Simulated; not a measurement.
Calculated with an electronic-structure code (gas phase, PBE0-D4/def2-TZVP geometries, no zero-point term in ΔE). CCSD(T)/CBS is the MP2 limit (def2-TZVPP, def2-QZVPP) plus CCSD(T) − MP2 in def2-TZVPP, frozen cores. DFT in def2-TZVPP. For Ga, Se outer-core shells are correlated without core-valence functions, which leaves a few kJ/mol of doubt a bond. Scalar relativity is left out up to krypton. One conformer a species, not always the lowest. Close contacts that the SMILES don't draw, and that count in the energies: Ga···O 2.10 Å in `[CH3][Al]([OH])[Se][GaH2]`.

Consider the ligand exchange at the Al–Se bond: `[CH3][Al]([OH])[Se][GaH2]` + `O=C/C=C\O` → `[CH3][Al-]1([OH])[O]C=CC=[O+]1` + `[GaH2][SeH]`.

```
             level  ΔE (kJ/mol)  difference from CCSD(T)/CBS
         r2SCAN-D4        -95.2                         -2.8
            B97M-V       -105.6                        -13.2
        r2SCAN0-D4        -96.6                         -4.2
           ωB97M-V        -95.5                         -3.1
              PBE0        -85.7                          6.7
    MP2/def2-TZVPP        -83.9                          8.5
SCS-MP2/def2-TZVPP        -93.0                         -0.6
CCSD(T)/def2-TZVPP        -91.8                          0.6
    MP2/def2-QZVPP        -85.7                          6.7
SCS-MP2/def2-QZVPP        -95.0                         -2.6
       CCSD(T)/CBS        -92.4                            0
```

Largest T1 diagnostic among the species: 0.018.

From BLYP to BHLYP (50 % exact exchange), in def2-TZVPP and without D4, ΔE moves by −9.7 kJ/mol. In def2-TZVPP, CCSD(T) changes the Hartree–Fock value by +37.5 kJ/mol (the triples alone add +6.9 kJ/mol) and MP2 changes it by +45.5 kJ/mol.

CCSD(T)/CBS has its own doubt, a few kJ/mol and more with outer-core shells, so smaller differences from it don't rank the levels.

Wall times of runs on species here (5 to 15 atoms): r2SCAN0-D4/def2-TZVPP single point (4 runs), 3.3 to 17 s each on 2 threads, plus one NVIDIA H100 GPU for 2 of the runs; PBE0-D4/def2-TZVP vibrational analysis (4 runs), 51 s to 3.4 min each on 2 threads, plus one NVIDIA H100 GPU for 2 of the runs. The processor was AMD EPYC 7R13 (where recorded). Some hosts and some GPUs were shared, and the program was a development build.
